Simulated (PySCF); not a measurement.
A series of related compounds: `[CH3][Zn][CH3]`, C$_{2}$H$_{6}$Zn; SMILES [H][Zn][H], H$_{2}$Zn; SMILES [Cl][Zn][Cl], Cl$_{2}$Zn; SMILES [Br][Zn][Br], Br$_{2}$Zn; `N#[C][Zn][C]#N`, C$_{2}$N$_{2}$Zn; Zn(SiH3)2 ([SiH3][Zn][SiH3], H$_{6}$Si$_{2}$Zn); Zn(NH2)2 (SMILES [NH2][Zn][NH2]); Zn(nPr)2 (CC[CH2][Zn][CH2]CC, C$_{6}$H$_{14}$Zn); Zn(OH)2 (SMILES [OH][Zn][OH]); SMILES [F][Zn][F], F$_{2}$Zn.

How the numbers were obtained: σ from GIAO-B3LYP/pcSseg-1 (pcSseg-2 on Zn), PBE0-D3(BJ)/def2-SVP geometry, in PySCF 2.14 (one averaged value for each set of equivalent atoms, one computed conformer, in vacuum, no relativistic terms).

How does the 67Zn shielding change along the series?

Results:


| compound | change | σ (ppm) | HOMO–LUMO gap (eV) |
| --- | --- | --- | --- |
| ZnMe2 | base | 1415 | 7.26 |
| ZnH2 | ligand (both): Me to H | 1632 | 8.41 |
| ZnCl2 | ligand (both): Me to Cl | 1678 | 6.80 |
| ZnBr2 | ligand (both): Me to Br | 1665 | 6.19 |
| Zn(CN)2 | ligand (both): Me to CN | 1739 | 7.66 |
| Zn(SiH3)2 | ligand (both): Me to SiH3 | 1441 | 5.55 |
| Zn(NH2)2 | ligand (both): Me to NH2 | 1453 | 6.00 |
| Zn(nPr)2 | ligand (both): Me to nPr | 1476 | 6.70 |
| Zn(OH)2 | ligand (both): Me to OH | 1564 | 6.44 |
| ZnF2 | ligand (both): Me to F | 1697 | 7.85 |

Relativistic effects, spin–orbit coupling among them, are left out; they matter for Br and for the light atoms bonded to it.

Cost: 10 timed runs behind this (B3LYP/pcSseg-1 Zn:pcSseg-2 NMR shielding; inputs of 3 to 21 atoms) took 1.4 to 37 s of wall time each (median 6.2 s), on 1 to 2 threads of Intel Xeon Platinum 8259CL (where recorded). Some hosts were shared, so the times are rough.
